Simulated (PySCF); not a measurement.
B(F)(Me)2(OH2) (C2H8BFO), SMILES B(F)(C)C.O (of its parts, which are bonded in the computed structure), neutral, multiplicity 1.

The structure is a stationary point at B3LYP-D3(BJ)/def2-SVP. The structure was generated by enumeration; whether it is a known compound was not checked.

Two levels are set side by side: TDA-PBE/def2-SVPD (PySCF) and TDA-PBE0/def2-SVPD (PySCF). Vertical, same geometry. The lowest singlet is HOMO→LUMO 100 % with PBE and HOMO→LUMO 99 % with the other functional; states are paired by order. Differences are taken from unrounded values.

```
quantity                               TDA-PBE0
-------------------------------------  --------
lowest singlet excitation (eV)             6.63
lowest triplet excitation (TDA) (eV)       6.55
first bright state (f over 0.05) (eV)      7.92
its oscillator strength                    0.08
```

Q: What does TDA-PBE give, and how far is it from TDA-PBE0? (Estimate from the structure and the level; the computed values follow.)

A: 
```tsv
quantity	TDA-PBE	TDA-PBE minus TDA-PBE0
lowest singlet excitation (eV)	5.45	-1.18
lowest triplet excitation (TDA) (eV)	5.39	-1.16
first bright state (f over 0.05) (eV)	6.85	-1.07
its oscillator strength	0.07	-0.01
```

Functionals without exact exchange tend to place singlet excitations lower, as here. Differences between two approximate levels are no errors against the true value.

Rough cost on one machine, each run with all the roots and properties that it gave: TDA-PBE0 against TDA-PBE within a factor of 2.
